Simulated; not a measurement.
The meitnerium anion Mt- inside a hard spherical wall (all orbitals vanish at R), configuration held at [Rn] 5f14 6d8 7s2 and not refilled when levels cross. Calculated with a radial shooting solver on a logarithmic mesh with Libxc functionals: scalar-relativistic Kohn-Sham, LDA (Slater exchange, VWN5 correlation), spin-polarised, spherical densities, point nucleus; open shells are filled with parallel spins first (spin-orbit coupling, left out, can overturn this in heavy ions). Eigenvalues in eV for spin up, with the zero of energy where the potential of the charges vanishes at infinity; a dash marks a level that is unbound or too diffuse for the functional's potential to be trusted. A positive occupied level is held by the wall or, in an anion where self-interaction has pushed it up, behind a barrier. The pressure on the wall is -dE/dV.

| R (bohr) | E (hartree) | kinetic (hartree) | e(6p) | e(5f) | e(7s) | e(6d) | e(7p, empty) | e(7d, empty) | pressure (GPa) |
|---|---|---|---|---|---|---|---|---|---|
| 8 | -43681.3138 | 57310.064 | -42.403 | -41.229 | -1.321 | 1.667 | 5.032 | 9.766 | 0.319 |
| 7 | -43681.2986 | 57310.157 | -41.855 | -40.668 | -0.894 | 2.150 | 6.016 | 12.331 | 1.17 |
| 5 | -43681.1039 | 57311.182 | -38.220 | -36.847 | 2.265 | 5.376 | 11.874 | 24.879 | 24.7 |
| 4 | -43680.5328 | 57313.779 | -32.536 | -30.630 | 8.380 | 10.754 | 22.084 | 43.035 | 158 |
| 2 | -43655.7513 | 57411.878 | 32.837 | 39.743 | 146.04 | 94.341 | 213.33 | 289.60 | 35500 |
| 1.5 | -43583.7855 | 57672.117 | 151.65 | 133.28 | 418.26 | 250.14 | 542.44 | 661.35 | 306000 |

Time and hardware: 6 timed runs behind this took 0.4 to 0.47 s of wall time each (median 0.42 s), on one thread (processor not recorded).
